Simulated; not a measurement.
Species: Kr4+. Configuration: [Ar] 3d10 4s2 4p1.5 5s0.5 (fractional occupations, a model configuration).

Calculated with a radial shooting solver on a logarithmic mesh with Libxc functionals: scalar-relativistic Kohn-Sham, r2SCAN, spin-polarised, spherical densities, finite nucleus; open shells are filled with parallel spins first; meta-GGA in the generalised Kohn-Sham scheme; Fermi nuclear charge, rms radius 4.1884 fm.

Energy parts (eV):
part                       energy
total                  -75798.612
kinetic                 77540.794
electron-nucleus      -180923.222
Hartree                 30168.929
exchange-correlation    -2585.113

Orbitals (lengths in bohr, moments of r in powers of bohr):
orbital  occ.  eigenvalue (eV)   <1/r>
1s up       1        -14256.86   36.76
1s down     1        -14256.60   36.76
2s up       1        -1940.323   8.181
2s down     1        -1940.266   8.181
2p up       3        -1720.610   7.986
2p down     3        -1720.412   7.985
3s up       1        -330.9099   2.710
3s down     1        -330.6754   2.708
3p up       3        -260.0405   2.553
3p down     3        -259.7537   2.552
3d up       5        -143.1677   2.280
3d down     5        -142.7826   2.284
4s up       1         -77.4481  0.9382
4s down     1         -74.3353  0.9421
4p up     1.5         -60.1324  0.8354
4p down     0         -56.8808  0.8424
4d up       0         -35.4092  0.6347
4d down     0         -30.9622  0.6775
5s up     0.5         -30.2685  0.4254
5p up       0         -25.0160  0.3873
4f up       0         -17.8116  0.3663

The highest occupied level is 5s up at -30.269 eV. The configuration is held as typed, so some empty levels lie below it. Summed over all electrons, <r^2> = 20.79 bohr^2, which gives a Langevin (diamagnetic) susceptibility term of -16.5 x 10^-6 cm^3/mol. Spin moment in Bohr magnetons: 2. The density falls to 0.001 e/bohr^3 at r = 3.72 bohr. The electron density at the nucleus is 5.014e+04 e/bohr^3 (large components only).

Run time: the run behind this took 0.27 s of wall time on one thread (processor not recorded).
